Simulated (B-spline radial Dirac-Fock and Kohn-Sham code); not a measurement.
# X-ray lines that fill the 3d5/2 vacancy in Th

System: the free thorium atom, configuration [Rn] 5f2 6d2 (not the ground configuration).

The run's input, task.json:

```json
{"items": [{
  "Z": 90,
  "q": 0,
  "cfg": [[1, 0, 2], [2, 0, 2], [2, 1, 6], [3, 0, 2], [3, 1, 6], [3, 2, 10], [4, 0, 2], [4, 1, 6], [4, 2, 10], [4, 3, 14], [5, 0, 2], [5, 1, 6], [5, 2, 10], [5, 3, 2], [6, 0, 2], [6, 1, 6], [6, 2, 2]],
  "A": 232,
  "rrms": 5.7848,
  "do": ["binding", "quiet", "decay"],
  "holes": ["K", "L1", "L2", "L3", "M1", "M2", "M3", "M4", "M5", "N1", "N2", "N3", "N4", "N5", "N6", "N7"]
}]}
```

Launch: `python xray_run.py task.json out`

These are calculated numbers from a radial B-spline solver; the model is a relativistic independent-particle model: LDA orbitals of the hole state, radiative multipoles to third order, Auger rates from the Coulomb interaction with a continuum orbital, Dirac-Fock energies.

| line | multipole | energy (eV) | rate (s⁻¹) | share (%) |
| --- | --- | --- | --- | --- |
| Mζ1 (M5-N3) | E1 | 2360.7 | 6.09e+12 | 2.79 |
| Mα2 (M5-N6) | E1 | 2989.4 | 1.01e+13 | 4.64 |
| Mα1 (M5-N7) | E1 | 2998.7 | 1.99e+14 | 90.9 |
| M5-O3 | E1 | 3144.1 | 1.37e+12 | 0.627 |
| M5-P3 | E1 | 3311.4 | 2.10e+11 | 0.0964 |
| M5-O6 | E1 | 3331.8 | 9.79e+10 | 0.0448 |
| M5-O7 | E1 | 3332.2 | 1.87e+12 | 0.856 |

The listed lines hold 100.0 % of the radiative rate. The radiative width is 0.144 eV in the length form and 0.144 eV in the velocity form; the two differ because the transition energies are not eigenvalue differences of the potential that gave the orbitals.
